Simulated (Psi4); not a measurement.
Intended: HClO, charge +1, doublet, geometry from GFN2-xTB (a state made from the parent by changing its charge; the spin is typed, not shown lowest), MP2/cc-pVDZ (Psi4 1.11).

The Psi4 input:
```
memory 2 GB

molecule mol {
1 4
O    -0.043832    1.021486    0.014691
H    -0.966721    1.402032    0.005034
Cl    0.077493   -0.563172   -0.007209
}

set {
  basis cc-pvdz
  reference uhf
}

energy('mp2')
print_variables()
```

It wrote (shortened):

```
    SCF Algorithm Type (re)set to DF.

   => Loading Basis Set <=

    Name: CC-PVDZ
    Role: ORBITAL
    Keyword: BASIS

         ---------------------------------------------------------
                                   SCF
               by Justin Turney, Rob Parrish, Andy Simmonett
                          and Daniel G. A. Smith
                              UHF Reference
         ---------------------------------------------------------

  ==> Geometry <==

    Molecular point group: cs
    Full point group: Cs

    Geometry (in Angstrom), charge = 1, multiplicity = 4:

       Center              X                  Y                   Z               Mass
    ------------   -----------------  -----------------  -----------------  -----------------
         O           -0.063478574066     1.058971173853     0.000000000000    15.994914619570
         H           -0.986400219440     1.439560530754     0.000000000000     1.007825032230
         CL           0.057464087358    -0.525867371626     0.000000000000    34.968852682000

  Running in cs symmetry.

  Rotational constants: A =     23.33688  B =      0.55942  C =      0.54633 [cm^-1]
  Rotational constants: A = 699622.01686  B =  16771.11573  C =  16378.49566 [MHz]
  Nuclear repulsion =   53.561642503230267

  Charge       = 1
  Multiplicity = 4
  Electrons    = 25
  Nalpha       = 14
  Nbeta        = 11

  ==> Algorithm <==

  SCF Algorithm Type is DF.
  DIIS enabled.
  MOM disabled.
  Fractional occupation disabled.
  Guess Type is SAD.
  Energy threshold   = 1.00e-08
  Density threshold  = 1.00e-08
  Integral threshold = 1.00e-12

  ==> Primary Basis <==

  Basis Set: CC-PVDZ
    Blend: CC-PVDZ
    Number of shells: 17
    Number of basis functions: 37
    Number of Cartesian functions: 39
    Spherical Harmonics?: true
    Max angular momentum: 2

   => Loading Basis Set <=

    Name: (CC-PVDZ AUX)
    Role: JKFIT
    Keyword: DF_BASIS_SCF

  ==> Integral Setup <==

  SCF_SUBTYPE=INCORE selected. In-core MEM_DF algorithm will be used.
  Using in-core AOs.

  ==> MemDFJK: Density-Fitted J/K Matrices <==

    J tasked:                   Yes
    K tasked:                   Yes
    wK tasked:                   No
    Algorithm:                 Core
    Schwarz Cutoff:           1E-12
    Mask sparsity (%):       0.0000
    Fitting Condition:        1E-10

   => Auxiliary Basis Set <=

  Basis Set: (CC-PVDZ AUX)
    Blend: CC-PVDZ-JKFIT
    Number of shells: 69
    Number of basis functions: 205
[...]
  @DF-UHF Final Energy:  -534.34657988111815
    Total Energy =                       -534.3465798811180321
[...]
 Magnitude           :                                                    1.0494401

 ------------------------------------------------------------------------------------

  //>>>>>>>>>>>>>>>>>>>>>>>>>>>>>>>>>>>//
  //               DFMP2               //
  //<<<<<<<<<<<<<<<<<<<<<<<<<<<<<<<<<<<//

   => Loading Basis Set <=

    Name: (CC-PVDZ AUX)
    Role: RIFIT
    Keyword: DF_BASIS_MP2

	 --------------------------------------------------------
	                          DF-MP2
	      2nd-Order Density-Fitted Moller-Plesset Theory

	        Rob Parrish, Justin Turney, Andy Simmonett,
	           Ed Hohenstein, and C. David Sherrill
	 --------------------------------------------------------

	 --------------------------------------------------------
	                 NBF =    37, NAUX =   146
	 --------------------------------------------------------
	   CLASS    FOCC     OCC    AOCC    AVIR     VIR    FVIR
	   ALPHA       0      14      14      23      23       0
	    BETA       0      11      11      26      26       0
	 --------------------------------------------------------

	-----------------------------------------------------------
	 ==================> DF-MP2 Energies <====================
	-----------------------------------------------------------
	 Reference Energy          =    -534.3465798811181457 [Eh]
	 Singles Energy            =      -0.0000000000000000 [Eh]
	 Same-Spin Energy          =      -0.0802092634706800 [Eh]
	 Opposite-Spin Energy      =      -0.2039068340113568 [Eh]
	 Correlation Energy        =      -0.2841160974820369 [Eh]
	 Total Energy              =    -534.6306959786002153 [Eh]
	-----------------------------------------------------------
	 ================> DF-SCS-MP2 Energies <==================
	-----------------------------------------------------------
	 SCS Same-Spin Scale       =       0.3333333333333333 [-]
	 SCS Opposite-Spin Scale   =       1.2000000000000000 [-]
	 SCS Same-Spin Energy      =      -0.0267364211568933 [Eh]
	 SCS Opposite-Spin Energy  =      -0.2446882008136282 [Eh]
	 SCS Correlation Energy    =      -0.2714246219705215 [Eh]
	 SCS Total Energy          =    -534.6180045030886276 [Eh]
	-----------------------------------------------------------

  Variable Map:
  ----------------------------------------------------------------------------
[...]
  Array Variable Map:
  ----------------------------------------------------------------------------
[...]
[...]
```

Q: Diagnose this run.

A: The multiplicity was typed as 4. The run ends without an error, but with the wrong result: -534.63070 Eh against -534.80810 Eh for the correct input (111.3 kcal/mol). Signs: <S^2> 3.77 in place of 0.77; MP2 correlation energy -0.2841 Eh in place of -0.3233 Eh. Mend: 1 2.
```diff
 molecule mol {
-1 4
+1 2
```
